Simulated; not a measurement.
Program: an electronic-structure code.

Input file:

```yaml
crystal:
  periodic: [false, false, false]
  atoms:
    - { symbol: Hf, position_ang: [0.12708, -0.162979, 0.361426] }
    - { symbol: "N", position_ang: [-0.074055, 0.319578, 2.329964] }
    - { symbol: H, position_ang: [-0.82786, 0.022896, 2.960927] }
    - { symbol: H, position_ang: [0.455191, 1.072847, 2.787721] }
    - { symbol: Cl, position_ang: [2.363373, 0.453413, -0.347649] }
    - { symbol: Cl, position_ang: [-1.140277, 1.492228, -0.840749] }
    - { symbol: O, position_ang: [-1.125997, -1.671876, -0.009129] }
    - { symbol: H, position_ang: [-1.968299, -1.619181, -0.494881] }
    - { symbol: O, position_ang: [1.23179, -2.217535, 0.771447] }
    - { symbol: H, position_ang: [0.524912, -2.890705, 0.876625] }
    - { symbol: H, position_ang: [1.902741, -2.353685, 1.469197] }
basis:
  gaussian: { orbitals: def2-SVP }
hamiltonian:
  xc: blyp
  dispersion: d4
neb:
  order_check: false
  images: 9
  f_tol: 0.05
  max_iterations: 8
  max_displacement: 0.5
  optimiser: fire
  final_atoms:
    - { symbol: Hf, position_ang: [-0.11364778, -0.6975484, 0.26798867] }
    - { symbol: "N", position_ang: [0.73771166, 0.11770302, 2.43237724] }
    - { symbol: H, position_ang: [0.023299, 0.62177835, 2.97749505] }
    - { symbol: H, position_ang: [1.54931643, 0.74488576, 2.3380754] }
    - { symbol: Cl, position_ang: [1.8045003, 0.5429924, -0.54865389] }
    - { symbol: Cl, position_ang: [-2.09473972, 0.48832164, 1.01748059] }
    - { symbol: O, position_ang: [-0.78744379, -1.38576437, -1.40845651] }
    - { symbol: H, position_ang: [-1.16012175, -1.60982779, -2.27206146] }
    - { symbol: O, position_ang: [0.29209429, -2.39115206, 1.19952011] }
    - { symbol: H, position_ang: [0.17746889, -3.29749944, 0.86267515] }
    - { symbol: H, position_ang: [1.04016148, -0.6888881, 2.99845865] }
  initial_path: idpp
  relax_end_points: true
```

Launched with:

```bash
$ dft run input.yaml --threads 4 --pin off --max-ram 5120MiB --backend cpu --events-out ev --progress --plain --runs-dir out
```

Question: What happens when this is run?

Answer: The input was rejected before any iteration.

```
Error: invalid value for `basis.gaussian`: such a run doesn't read neb.relax_end_points; remove what it names
```

Cost: the BLYP-D4/def2-SVP path search behind this (11 atoms in its input) lasted 0.02 s of wall time on 4 threads of Arm Neoverse V2. The host was shared with other jobs. The program was a development build.
